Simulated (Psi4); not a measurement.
C2H7OSi, charge -1, singlet, geometry from GFN2-xTB (a state made from the parent by changing its charge) (a gas-phase anion, which may not be bound at this level); BLYP/6-31G in Psi4.

The Psi4 input:
```
memory 2 GB

molecule mol {
-1 1
C    -1.360987   -1.080381   -0.119988
Si   -0.041221    0.317305   -0.215302
C     1.613795   -0.652730   -0.059269
O    -0.229504    1.488079    0.763279
H    -1.202098   -1.878083   -0.844687
H    -1.380467   -1.536679    0.868932
H    -2.352737   -0.667844   -0.300680
H    -0.060560    0.660443   -1.684594
H     1.721419   -1.090756    0.932246
H     2.455652    0.023403   -0.202535
H     1.715059   -1.458717   -0.785145
}

set {
  basis 6-31g
  reference rks
}

energy('blyp')
print_variables()
```

### Question
Predict the main parts of the log of this Psi4 run.

### Answer

```
   => Loading Basis Set <=

    Name: 6-31G
    Role: ORBITAL
    Keyword: BASIS

         ---------------------------------------------------------
                                   SCF
               by Justin Turney, Rob Parrish, Andy Simmonett
                          and Daniel G. A. Smith
                              RKS Reference
         ---------------------------------------------------------

  ==> Geometry <==

    Molecular point group: c1
    Full point group: C1

    Geometry (in Angstrom), charge = -1, multiplicity = 1:

       Center              X                  Y                   Z               Mass
    ------------   -----------------  -----------------  -----------------  -----------------
         C           -1.349162443724    -1.158843889510    -0.146668775540    12.000000000000
         SI          -0.029396443724     0.238842110490    -0.241982775540    27.976926534650
         C            1.625619556276    -0.731192889510    -0.085949775540    12.000000000000
         O           -0.217679443724     1.409616110490     0.736598224460    15.994914619570
         H           -1.190273443724    -1.956545889510    -0.871367775540     1.007825032230
         H           -1.368642443724    -1.615141889510     0.842251224460     1.007825032230
         H           -2.340912443724    -0.746306889510    -0.327360775540     1.007825032230
         H           -0.048735443724     0.581980110490    -1.711274775540     1.007825032230
         H            1.733243556276    -1.169218889510     0.905565224460     1.007825032230
         H            2.467476556276    -0.055059889510    -0.229215775540     1.007825032230
         H            1.726883556276    -1.537179889510    -0.811825775540     1.007825032230

  Running in c1 symmetry.

  Rotational constants: A =      0.20137  B =      0.19462  C =      0.11392 [cm^-1]
  Rotational constants: A =   6037.03731  B =   5834.49589  C =   3415.27267 [MHz]
  Nuclear repulsion =  169.359750521963122

  Charge       = -1
  Multiplicity = 1
  Electrons    = 42
  Nalpha       = 21
  Nbeta        = 21

  ==> Algorithm <==

  SCF Algorithm Type is DF.
  DIIS enabled.
  MOM disabled.
  Fractional occupation disabled.
  Guess Type is SAD.
  Energy threshold   = 1.00e-06
  Density threshold  = 1.00e-06
  Integral threshold = 1.00e-12

  ==> Primary Basis <==

  Basis Set: 6-31G
    Blend: 6-31G
    Number of shells: 36
    Number of basis functions: 54
    Number of Cartesian functions: 54
[...]
   @DF-RKS iter   5:  -445.00883433854864   -1.52360e-01   8.97226e-04 DIIS/ADIIS
   @DF-RKS iter   6:  -445.01024646109573   -1.41212e-03   6.45567e-04 DIIS/ADIIS
   @DF-RKS iter   7:  -445.01083903420880   -5.92573e-04   3.85259e-05 DIIS
   @DF-RKS iter   8:  -445.01084287942285   -3.84521e-06   7.86007e-06 DIIS
   @DF-RKS iter   9:  -445.01084303123963   -1.51817e-07   1.45761e-06 DIIS
   @DF-RKS iter  10:  -445.01084303436079   -3.12116e-09   2.49326e-07 DIIS
  Energy and wave function converged.

  ==> Post-Iterations <==

   Electrons on quadrature grid:
      Ntotal   =   42.0000211130 ; deviation = 2.111e-05

    Orbital Energies [Eh]
    ---------------------

    Doubly Occupied:

[...]
    Virtual:

[...]
    Final Occupation by Irrep:
              A
    DOCC [    21 ]
    NA   [    21 ]
    NB   [    21 ]

  @DF-RKS Final Energy:  -445.01084303436079

   => Energetics <=

    Nuclear Repulsion Energy =            169.3597505219631216
    One-Electron Energy =                -957.3328854147362108
    Two-Electron Energy =                 386.2038958460874483
    DFT Exchange-Correlation Energy =     -43.2416039876751839
    Empirical Dispersion Energy =           0.0000000000000000
    VV10 Nonlocal Energy =                  0.0000000000000000
    Total Energy =                       -445.0108430343607893

Computation Completed

Properties will be evaluated at   0.000000,   0.000000,   0.000000 [a0]

Properties computed using the SCF density matrix

 Multipole Moments:

 ------------------------------------------------------------------------------------
     Multipole            Electronic (a.u.)      Nuclear  (a.u.)        Total (a.u.)
 ------------------------------------------------------------------------------------

 L = 1.  Multiply by 2.5417464519 to convert [e a0] to [Debye]
 Dipole X            :         -0.6966193            0.9161332            0.2195139
 Dipole Y            :          4.6113199           -6.0792026           -1.4678827
 Dipole Z            :          1.6511129           -2.0671956           -0.4160827
 Magnitude           :                                                    1.5414249

 ------------------------------------------------------------------------------------

  Variable Map:
  ----------------------------------------------------------------------------
[...]
  Array Variable Map:
  ----------------------------------------------------------------------------
[...]
[...]
```
